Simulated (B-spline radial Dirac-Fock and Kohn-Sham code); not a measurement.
X-ray scattering factor of Ra⁷⁴⁺

System: radium as Ra⁷⁴⁺, configuration [Ne] 3s2 3p2.

Model: Dirac-Fock densities. Program: a radial finite-basis atomic code. f₀ is the Fourier transform of the spherical electron density, S the Waller-Hartree incoherent function, and s = sin θ/λ. The electron scattering factor follows from the Mott-Bethe formula f_e = 0.023934 Å⁻¹·(Z − f₀)/s².

```
s (Å⁻¹)      f₀      S  f_e (Å)
      0  14.000  0.000        –
   0.06  13.997  0.005  492.000
   0.08  13.994  0.008  276.760
   0.09  13.992  0.010  218.679
   0.12  13.986  0.018  123.017
   0.14  13.981  0.025   90.386
   0.17  13.972  0.037   61.307
   0.22  13.954  0.062   36.616
   0.27  13.931  0.093   24.318
   0.33  13.896  0.138   16.286
    0.4  13.848  0.201   11.092
    0.5  13.765  0.311    7.107
   0.61  13.652  0.457    4.782
   0.76  13.468  0.694    3.088
   0.93  13.217  1.007    2.069
   1.15  12.838  1.467    1.360
   1.42  12.303  2.085    0.899
   1.75  11.580  2.866    0.597
   2.16  10.639  3.799    0.397
   2.66   9.521  4.803    0.265
   3.28   8.294  5.825    0.177
   4.05   7.082  6.846    0.118
   4.99   5.986  7.888    0.079
```

f₀ starts at the number of electrons, 14, and has fallen to half at s ≈ 4.12 Å⁻¹. The sum of ⟨r²⟩ over the electrons is 0.1299 bohr². For an ion f_e diverges as s goes to zero, because of the net charge.

Values without a named source are computed, but for edge energies of neutral atoms, which are taken from tables.
